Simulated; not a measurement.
Results of a calculation; reference values are marked as such.
Species: Ir III. Configuration: [Xe] 4f14 5d7 (the NIST ground configuration). Code: a radial shooting solver on a logarithmic mesh with Libxc functionals. Model: Dirac Kohn-Sham, RPBE, spin-unpolarised, spherical densities, finite nucleus; open shells fill j = l - 1/2 first; Fermi nuclear charge, rms radius 5.4032 fm.

Unscreened Slater integrals over Kohn-Sham orbitals (eV). Large and small components are both included. Empty in this configuration: 6s1/2.

| integral | value |
|---|---|
| F0(5d5/2,5d5/2) | 14.946 |
| F2(5d5/2,5d5/2) | 7.7030 |
| F4(5d5/2,5d5/2) | 5.0722 |
| F0(5d5/2,5d3/2) | 15.198 |
| F2(5d5/2,5d3/2) | 7.8314 |
| G2(5d5/2,5d3/2) | 7.8221 |
| G4(5d5/2,5d3/2) | 5.1542 |
| F0(5d5/2,5p3/2) | 17.203 |
| F2(5d5/2,5p3/2) | 8.4141 |
| G1(5d5/2,5p3/2) | 10.094 |
| G3(5d5/2,5p3/2) | 6.2231 |
| F0(5d5/2,4f7/2) | 19.478 |
| F2(5d5/2,4f7/2) | 4.3710 |
| F4(5d5/2,4f7/2) | 2.0131 |
| G1(5d5/2,4f7/2) | 1.4630 |
| G3(5d5/2,4f7/2) | 1.3490 |
| G5(5d5/2,4f7/2) | 1.0711 |
| F0(5d5/2,6s1/2) | 11.033 |
| G2(5d5/2,6s1/2) | 2.9461 |
| F0(5d3/2,5d3/2) | 15.464 |
| F2(5d3/2,5d3/2) | 7.9801 |
| F0(5d3/2,5p3/2) | 17.603 |
| F2(5d3/2,5p3/2) | 8.7460 |
| G1(5d3/2,5p3/2) | 10.673 |
| G3(5d3/2,5p3/2) | 6.5815 |
| F0(5d3/2,4f7/2) | 20.082 |
| F2(5d3/2,4f7/2) | 4.6681 |
| G3(5d3/2,4f7/2) | 1.4764 |
| G5(5d3/2,4f7/2) | 1.1685 |
| F0(5d3/2,6s1/2) | 11.116 |
| G2(5d3/2,6s1/2) | 2.7433 |
| F0(5p3/2,5p3/2) | 21.036 |
| F2(5p3/2,5p3/2) | 11.331 |
| F0(5p3/2,4f7/2) | 25.969 |
| F2(5p3/2,4f7/2) | 7.9599 |
| G2(5p3/2,4f7/2) | 3.0993 |
| G4(5p3/2,4f7/2) | 2.5932 |
| F0(5p3/2,6s1/2) | 11.704 |
| G1(5p3/2,6s1/2) | 1.0052 |
| F0(4f7/2,4f7/2) | 46.299 |
| F2(4f7/2,4f7/2) | 22.777 |
| F4(4f7/2,4f7/2) | 14.456 |
| F6(4f7/2,4f7/2) | 10.448 |
| F0(4f7/2,6s1/2) | 12.457 |
| G3(4f7/2,6s1/2) | 0.36804 |
| F0(6s1/2,6s1/2) | 9.4908 |

The calculation behind this took 0.18 s (wall time) on one thread (processor not recorded).
